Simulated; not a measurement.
Values are calculated unless marked as measured or tabulated.
All-electron atom: Lr2+ in [Xe] 4f14 5d10 5f14 6s1.5 6p6 7s1 6f0.5 (fractional occupations, a model configuration).

Level of theory: scalar-relativistic Kohn-Sham, SOGGA, spin-polarised, spherical densities, finite nucleus; open shells are filled with parallel spins first (spin-orbit coupling, left out, can overturn this in heavy ions); Fermi nuclear charge, rms radius 5.95 fm (estimated from 0.836 A^(1/3) + 0.57 fm) (a radial shooting solver on a logarithmic mesh with Libxc functionals).

Energy parts (eV):
| part | energy |
|---|---|
| total | -1019893.69 |
| kinetic | 1267606.29 |
| electron-nucleus | -2642988.07 |
| Hartree | 371054.41 |
| exchange-correlation | -15566.32 |

Orbitals (lengths in bohr, moments of r in powers of bohr; r(90%) holds 90 % of the orbital's charge):
[
 {"orbital": "1s up", "occ.": "1", "eigenvalue (eV)": "-153722.0", "<1/r>": "152.9", "r(90%)": "0.0215"},
 {"orbital": "1s down", "occ.": "1", "eigenvalue (eV)": "-153722.0", "<1/r>": "152.9", "r(90%)": "0.0215"},
 {"orbital": "2s up", "occ.": "1", "eigenvalue (eV)": "-30096.44", "<1/r>": "36.13", "r(90%)": "0.0754"},
 {"orbital": "2s down", "occ.": "1", "eigenvalue (eV)": "-30096.40", "<1/r>": "36.13", "r(90%)": "0.0754"},
 {"orbital": "2p up", "occ.": "3", "eigenvalue (eV)": "-23848.72", "<1/r>": "27.99", "r(90%)": "0.0761"},
 {"orbital": "2p down", "occ.": "3", "eigenvalue (eV)": "-23848.69", "<1/r>": "27.99", "r(90%)": "0.0761"},
 {"orbital": "3s up", "occ.": "1", "eigenvalue (eV)": "-7878.252", "<1/r>": "13.13", "r(90%)": "0.183"},
 {"orbital": "3s down", "occ.": "1", "eigenvalue (eV)": "-7878.219", "<1/r>": "13.13", "r(90%)": "0.183"},
 {"orbital": "3p up", "occ.": "3", "eigenvalue (eV)": "-6186.648", "<1/r>": "10.89", "r(90%)": "0.196"},
 {"orbital": "3p down", "occ.": "3", "eigenvalue (eV)": "-6186.616", "<1/r>": "10.89", "r(90%)": "0.196"},
 {"orbital": "3d up", "occ.": "5", "eigenvalue (eV)": "-4968.940", "<1/r>": "9.952", "r(90%)": "0.186"},
 {"orbital": "3d down", "occ.": "5", "eigenvalue (eV)": "-4968.907", "<1/r>": "9.952", "r(90%)": "0.186"},
 {"orbital": "4s up", "occ.": "1", "eigenvalue (eV)": "-2148.730", "<1/r>": "5.760", "r(90%)": "0.380"},
 {"orbital": "4s down", "occ.": "1", "eigenvalue (eV)": "-2148.678", "<1/r>": "5.761", "r(90%)": "0.380"},
 {"orbital": "4p up", "occ.": "3", "eigenvalue (eV)": "-1598.931", "<1/r>": "4.887", "r(90%)": "0.420"},
 {"orbital": "4p down", "occ.": "3", "eigenvalue (eV)": "-1598.873", "<1/r>": "4.887", "r(90%)": "0.420"},
 {"orbital": "4d up", "occ.": "5", "eigenvalue (eV)": "-1134.890", "<1/r>": "4.401", "r(90%)": "0.444"},
 {"orbital": "4d down", "occ.": "5", "eigenvalue (eV)": "-1134.827", "<1/r>": "4.401", "r(90%)": "0.444"},
 {"orbital": "4f up", "occ.": "7", "eigenvalue (eV)": "-674.6216", "<1/r>": "4.059", "r(90%)": "0.443"},
 {"orbital": "4f down", "occ.": "7", "eigenvalue (eV)": "-674.5618", "<1/r>": "4.060", "r(90%)": "0.443"},
 {"orbital": "5s up", "occ.": "1", "eigenvalue (eV)": "-519.2596", "<1/r>": "2.686", "r(90%)": "0.754"},
 {"orbital": "5s down", "occ.": "1", "eigenvalue (eV)": "-519.1695", "<1/r>": "2.686", "r(90%)": "0.754"},
 {"orbital": "5p up", "occ.": "3", "eigenvalue (eV)": "-341.1319", "<1/r>": "2.260", "r(90%)": "0.866"},
 {"orbital": "5p down", "occ.": "3", "eigenvalue (eV)": "-341.0281", "<1/r>": "2.260", "r(90%)": "0.866"},
 {"orbital": "5d up", "occ.": "5", "eigenvalue (eV)": "-179.8954", "<1/r>": "1.903", "r(90%)": "1.02"},
 {"orbital": "5d down", "occ.": "5", "eigenvalue (eV)": "-179.7264", "<1/r>": "1.904", "r(90%)": "1.02"},
 {"orbital": "5f up", "occ.": "7", "eigenvalue (eV)": "-33.4897", "<1/r>": "1.357", "r(90%)": "1.54"},
 {"orbital": "5f down", "occ.": "7", "eigenvalue (eV)": "-33.1545", "<1/r>": "1.361", "r(90%)": "1.53"},
 {"orbital": "6s up", "occ.": "1", "eigenvalue (eV)": "-92.3880", "<1/r>": "1.143", "r(90%)": "1.66"},
 {"orbital": "6s down", "occ.": "0.5", "eigenvalue (eV)": "-91.9180", "<1/r>": "1.143", "r(90%)": "1.66"},
 {"orbital": "6p up", "occ.": "3", "eigenvalue (eV)": "-50.8531", "<1/r>": "0.8752", "r(90%)": "2.13"},
 {"orbital": "6p down", "occ.": "3", "eigenvalue (eV)": "-50.3011", "<1/r>": "0.8778", "r(90%)": "2.12"},
 {"orbital": "6d up", "occ.": "0", "eigenvalue (eV)": "-18.8468", "<1/r>": "0.5521", "r(90%)": "3.44"},
 {"orbital": "6d down", "occ.": "0", "eigenvalue (eV)": "-17.8600", "<1/r>": "0.5632", "r(90%)": "3.36"},
 {"orbital": "6f up", "occ.": "0.5", "eigenvalue (eV)": "-5.7627", "<1/r>": "0.2053", "r(90%)": "8.57"},
 {"orbital": "7s up", "occ.": "1", "eigenvalue (eV)": "-20.8389", "<1/r>": "0.4374", "r(90%)": "4.09"},
 {"orbital": "7s down", "occ.": "0", "eigenvalue (eV)": "-19.4951", "<1/r>": "0.4442", "r(90%)": "4.02"},
 {"orbital": "7p up", "occ.": "0", "eigenvalue (eV)": "-13.4394", "<1/r>": "0.3299", "r(90%)": "5.42"}
]

The highest occupied level is 6f up at -5.763 eV. The configuration is held as typed, so some empty levels lie below it. The electron density at the nucleus is 1.779e+07 e/bohr^3 (large components only). The spin density at the nucleus is 3030 e/bohr^3 (1s 9, 2s 3, 3s 1, 4s -0, 5s 1, 6s 2354, 7s 662). Spin moment in Bohr magnetons: 2. The density falls to 0.001 e/bohr^3 at r = 4.21 bohr.

Timing: the run behind this took 0.4 s of wall time on one thread (processor not recorded).
